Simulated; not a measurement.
Lr66+, configuration [Kr] 4d1 (the NIST ground configuration).

Calculated with a radial shooting solver on a logarithmic mesh with Libxc functionals: scalar-relativistic Kohn-Sham, PBEsol, spin-unpolarised, spherical densities, point nucleus.

Energy parts (eV):
| part | energy |
|---|---|
| total | -918740.81 |
| kinetic | 1175851.28 |
| electron-nucleus | -2233219.23 |
| Hartree | 149599.53 |
| exchange-correlation | -10972.39 |

Orbitals (lengths in bohr, moments of r in powers of bohr; r(max) is where P^2 peaks; r(90%) holds 90 % of the orbital's charge):
orbital  occ.  eigenvalue (eV)    r(max)  r(90%)
1s          2        -158439.6  0.006454  0.0214
2s          2        -34311.76   0.04001  0.0751
2p          6        -27945.17   0.03565  0.0759
3s          2        -11849.65    0.1138   0.180
3p          6        -10107.25    0.1194   0.192
3d         10        -8921.519   0.09790   0.181
4s          2        -5644.092    0.2416   0.347
4p          6        -5004.895    0.2591   0.372
4d          1        -4532.803    0.2543   0.376

The highest occupied level is 4d at -4532.8 eV. For comparison, the ionisation energy in NIST's Atomic Spectra Database is 4630 eV (theoretical). In exact Kohn-Sham theory the highest level is minus the ionisation energy, but local and semilocal functionals leave it too shallow, through self-interaction and a potential that decays too fast; potentials with the right tail come closer.

Beside tabulated values, note that spin-unpolarised runs miss the spin-polarisation part of the exchange energy of open shells, and scalar-relativistic runs lack spin-orbit coupling.

The calculation behind this needed 0.12 s on one thread (processor not recorded).
